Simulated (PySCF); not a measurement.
**17O shieldings along a series**

GIAO PBE0/pcSseg-1 on GFN2-xTB geometries (PySCF 2.14.0 with density-fitted response routines, gas phase, non-relativistic):

```csv
SMILES,IAO charge (e) of O,σ(O) (ppm)
C[SiH2]/C=C(\Cl)C(=O)C1CC1,-0.433,-236.7
C[SiH2]/C=C(/Cl)C(C)=O,-0.399,-291.7
C=CCC(=O)/C(Cl)=C\[SiH2]C,-0.390,-267.8
CCC(=O)/C(Cl)=C/[SiH2]C,-0.407,-291.2
C#CC(=O)/C(Cl)=C/[SiH2]C,-0.379,-315.5
C[SiH2]/C=C(/Cl)C=O,-0.374,-331.8
CCCC(=O)/C(Cl)=C\[SiH2]C,-0.395,-288.1
C[SiH2]/C=C(/Cl)C(=O)C(C)C,-0.403,-258.5
```

(1) Fit σ(O) as a line in the IAO charge of O. How well does it hold?

(2) A further member, `C[SiH2]/C=C(/Cl)C(=O)C[SiH3]`, has x = -0.416. What does the line predict, and what does the calculation give?

Results:

(1) σ = -851.6 − 1424.9 x, with x in e; correlation -0.85, rms deviation 15.0 ppm, largest 28.0 ppm at `C=CCC(=O)/C(Cl)=C\[SiH2]C`. A charge says how many electrons sit at the atom, not how easily they circulate, so such a line holds only within like compounds.

(2) The line gives -258.8 ppm; the calculation -255.0 ppm, a difference of 3.8 ppm, within the usual scatter of the fit.

Timing: 9 timed runs behind this (PBE0/pcSseg-1 NMR shielding; inputs of 14 to 23 atoms) took 36 s to 2.5 min of wall time each (median 88 s), on one thread of Arm Neoverse N1 or Arm Neoverse V2. The hosts were shared, so the times are rough.
